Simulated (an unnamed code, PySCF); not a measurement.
Members of the series Al-XY, Y = amino; each row names its spin state. All species are isolated molecules in the gas phase. One relaxed conformer stands for each flexible species; it need not be the lowest. Strings in code marks are SMILES.

Quantity: adiabatic spin-state energy, in kJ/mol. HF references are unrestricted for open shells and restricted for singlets. Levels without diffuse functions put anions too high.

Level 1: CAM-B3LYP/aug-cc-pVTZ // PBE0-D3(BJ)/def2-TZVPD (unnamed code)
Level 2: PBE-D3(BJ)/def2-TZVPD // PBE0-D3(BJ)/def2-TZVPD (PySCF)
Level 3: PBE/6-31G* // PBE0-D3(BJ)/def2-TZVPD (PySCF)
Level 4: HF/STO-3G // PBE0-D3(BJ)/def2-TZVPD (PySCF)

| species | level 2 | level 3 | level 4 |
|---|---|---|---|
| `C=[CH][Al-][NH2]`: multiplicity 3 minus multiplicity 1 | 100.8 | 102.7 | 172.1 |
| `[NH2][Al-][SH]`: multiplicity 3 minus multiplicity 1 | 152.3 | 147.6 | 244.9 |
| `[C-]#[N+][Al-][NH2]`: multiplicity 3 minus multiplicity 1 | 152.1 | 153.1 | 252.9 |
| `N#[C][Al-][NH2]`: multiplicity 3 minus multiplicity 1 | 126.1 | 125.2 | 223.2 |
| `[NH2][Al-][NH2]`: multiplicity 3 minus multiplicity 1 | 157.0 | 142.0 | 265.2 |

Question: What does level 1 give for each?

Answer: 
- `C=[CH][Al-][NH2]`: multiplicity 3 minus multiplicity 1: 116.0
- `[NH2][Al-][SH]`: multiplicity 3 minus multiplicity 1: 161.8
- `[C-]#[N+][Al-][NH2]`: multiplicity 3 minus multiplicity 1: 164.9
- `N#[C][Al-][NH2]`: multiplicity 3 minus multiplicity 1: 142.2
- `[NH2][Al-][NH2]`: multiplicity 3 minus multiplicity 1: 153.9
